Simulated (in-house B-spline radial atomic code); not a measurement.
**Binding energies in neutral meitnerium**

NIST's tabulated ground configuration is [Rn] 5f14 6d7 7s2; each binding energy is the energy of the ion with one electron taken from that subshell, relaxed, less that of the parent. Level of theory: Dirac-Kohn-Sham B3LYP, spherical fractional occupations, Fermi nucleus of rms radius 6.01962 fm; calculated with an all-electron radial atomic-structure program (B-spline basis). Energies include first-order Breit, QED and recoil terms.

Caution: exact exchange at fractional occupations of open shells leaves self-interaction of up to several eV.

```csv
subshell,X-ray name,binding energy (eV),-ε (eV),relaxation (eV)
1s,K,177716,177986.4,-947.9
2s,L1,35695.7,35724.3,-178.9
2p1/2,L2,34788.2,34753.3,-246.8
2p3/2,L3,25529.2,25455.4,-173.2
3s,M1,9515.7,9511.9,-49.8
3p1/2,M2,9050.4,9042.0,-55.8
3p3/2,M3,6830.4,6805.2,-46.8
3d3/2,M4,6111.2,6069.1,-58.1
3d5/2,M5,5718.8,5674.1,-55.8
4s,N1,2686.4,2678.9,-19.8
4p1/2,N2,2459.2,2451.2,-20.2
4p3/2,N3,1833.8,1820.0,-18.7
4d3/2,N4,1480.7,1464.3,-19.3
4d5/2,N5,1376.8,1359.3,-19.2
4f5/2,N6,912.8,891.7,-21.2
4f7/2,N7,882.9,861.3,-21.2
5s,O1,681,674.9,-9.4
5p1/2,O2,580.7,574.5,-9.3
5p3/2,O3,406.5,398.3,-9.1
5d3/2,O4,259.8,251.6,-8.7
5d5/2,O5,234.7,226.1,-8.7
6s,P1,120.1,115.2,-5.6
6p1/2,P2,85.2,80.38,-5.37
5f5/2,-,63.07,55.20,-7.63
5f7/2,-,58.21,50.23,-7.65
6p3/2,P3,51.47,46.33,-5.24
7s,-,12.19,8.91,-3.35
6d,-,10.97,6.49,-4.45
```

Relaxation = -ε minus the binding energy without Breit, QED and recoil terms. With a density functional, K lines can miss by some tenths of a per cent, more in light atoms.

Emission lines follow as differences of binding energies, with λ = 12398.42 eV·Å / E:

| line | holes | energy (eV) | wavelength (Å) |
| --- | --- | --- | --- |
| K-L3 | 1s → 2p3/2 | 152186.9 | 0.081468 |
| K-L2 | 1s → 2p1/2 | 142927.9 | 0.086746 |
| K-M3 | 1s → 3p3/2 | 170885.7 | 0.072554 |
| L3-M5 | 2p3/2 → 3d5/2 | 19810.4 | 0.62585 |
| L2-M4 | 2p1/2 → 3d3/2 | 28677.0 | 0.43235 |
| L1-M3 | 2s → 3p3/2 | 28865.3 | 0.42953 |
| L3-M1 | 2p3/2 → 3s | 16013.5 | 0.77425 |
| L2-N4 | 2p1/2 → 4d3/2 | 33307.5 | 0.37224 |
| M5-N7 | 3d5/2 → 4f7/2 | 4835.9 | 2.5638 |
| M4-N6 | 3d3/2 → 4f5/2 | 5198.4 | 2.385 |

(1) What screening constant σ does Moseley's law, E = (3/4)·13.6057 eV·(Z - σ)², need for K-L3?

Moseley's non-relativistic formula needs a falling, then negative, screening constant for heavy elements, because relativity binds the 1s electron more strongly than the formula allows.

(2) What does it cost to remove both a 2s and a 4f5/2 electron?

(3) What does it cost to remove both a 2p3/2 and a 3d5/2 electron?

(4) What does it cost to remove both a 3p1/2 and a 4d5/2 electron?

Answers

(1) σ = -13.12.

(2) 36664 eV, which is 55.5 eV more than the two single binding energies together.

(3) 31410 eV, which is 161.9 eV more than the two single binding energies together.

(4) 10482 eV, which is 55.09 eV more than the two single binding energies together.

Run times: 41 timed runs behind this took 2.8 to 3.7 s of wall time each (median 3 s), on one thread (processor not recorded).
